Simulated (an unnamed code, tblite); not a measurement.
Species of one formula, Au20⁻ (doublet), each relaxed with PBE-D4/def2-SVP in the unnamed code.

In the def2 sets Au takes a core potential; there is no spin–orbit coupling. The xTB rows come from tblite. Single mean-field runs in def2-SVP, def2-TZVP are fitted with def2-universal-jkfit.

Other spin states weren't relaxed.

A:

```xyz
20

Au   -4.8709   -0.3629   -1.2098
Au   -2.9187    1.4657   -0.7461
Au   -0.9251    3.2095   -0.2653
Au    1.1405    4.8987    0.2393
Au   -2.3459   -1.1920   -2.0645
Au   -0.3203    0.8260   -1.6665
Au    1.9159    2.5378   -1.0361
Au    0.1969   -1.6542   -2.8997
Au    2.3345    0.2163   -2.3846
Au    2.8544   -2.3125   -3.4526
Au   -3.0479   -1.1634    0.7380
Au   -1.0693    0.8613    1.3085
Au    1.2143    2.5677    1.7657
Au   -0.4422   -1.8382   -0.0904
Au    1.8289    0.1503    0.4575
Au    2.2490   -2.3477   -0.8049
Au   -1.2052   -1.5935    2.6829
Au    0.9359    0.2798    3.1992
Au    1.5990   -2.3257    1.8074
Au    0.8761   -2.2229    4.4219
```

B:

```
atom    x (Å)    y (Å)    z (Å)
 Au1  -5.7590   2.8574  -1.5068
 Au2  -3.1127   2.4579  -1.1798
 Au3  -1.1498   4.2430  -1.7663
 Au4   1.4639   3.6256  -1.3546
 Au5   3.5663   5.2344  -1.8658
 Au6  -5.0852   0.4668  -0.5101
 Au7  -2.4341  -0.0864  -0.1213
 Au8  -0.4717   1.7396  -0.7234
 Au9   2.1627   1.0868  -0.2946
Au10   4.1918   2.8323  -0.8648
Au11  -4.4890  -1.9283   0.4821
Au12  -1.7755  -2.5289   0.8957
Au13   0.1972  -0.7285   0.3035
Au14   2.8276  -1.3537   0.7221
Au15   4.8853   0.4631   0.1258
Au16  -3.8143  -4.3675   1.4977
Au17  -1.1511  -4.9725   1.9113
Au18   0.8891  -3.2822   1.3697
Au19   3.5226  -3.7778   1.7347
Au20   5.5359  -1.9811   1.1448
```

Problem. Estimate which lies lowest at each level, and how far above it the others are (kJ/mol).

Solution. 
| level | A | B |
| --- | --- | --- |
| GFN1-xTB | 0.0 | 184.8 |
| LDA (SPW92)/def2-TZVP | 0.0 | 243.7 |
| PBE-D4/def2-SVP | 0.0 | 228.7 |
| PBE-D4/def2-TZVP | 0.0 | 223.1 |
| r2SCAN-D4/def2-TZVP | 0.0 | 198.4 |
| PBE0-D4/def2-SVP | 0.0 | 274.3 |
| PBE0-D4/def2-TZVP | 0.0 | 267.0 |
Point groups (tolerance 0.1 Å): A not assigned, B C2v.

Run times (inputs of 20 atoms), wall time, on AMD EPYC 7R13: PBE-D4/def2-SVP single point in the unnamed code (2 runs), 15 to 19 s each on one NVIDIA H100 GPU, with 4 threads; r2SCAN-D4/def2-TZVP single point in the unnamed code (2 runs), 16 to 22 s each on one NVIDIA H100 GPU, with 4 threads; PBE0-D4/def2-TZVP single point in the unnamed code (2 runs), 24 to 44 s each on one NVIDIA H100 GPU, with 4 threads. Each time covers all that its run computed. The hosts and some GPUs were shared with other jobs. The unnamed code was a development build.
